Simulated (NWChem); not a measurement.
```json
[
 {"": "A", "SMILES": "[WH5][O]C", "formula": "CH8OW", "geometry optimised at": "PBE0/def2-SVP"},
 {"": "B", "SMILES": "C=CC#CC", "formula": "C5H6", "geometry optimised at": "PBE0/def2-SVP"},
 {"": "C", "SMILES": "[CH3][Ga]([OH])[F]", "formula": "CH4FGaO", "geometry optimised at": "PBE-D3(BJ)/def2-SVP"},
 {"": "D", "SMILES": "O=CC(F)(F)[SiH3]", "formula": "C2H4F2OSi", "geometry optimised at": "PBE0/def2-SVP"}
]
```

Problem. Rank by dipole moment, lowest first, as NWChem gives it at PBE0/def2-SVP; def2 core potentials past Kr. Flexible species stand in one conformer each, which need not be the lowest.

Solution. B (0.67 D), C (1.46 D), D (2.18 D), A (2.67 D)
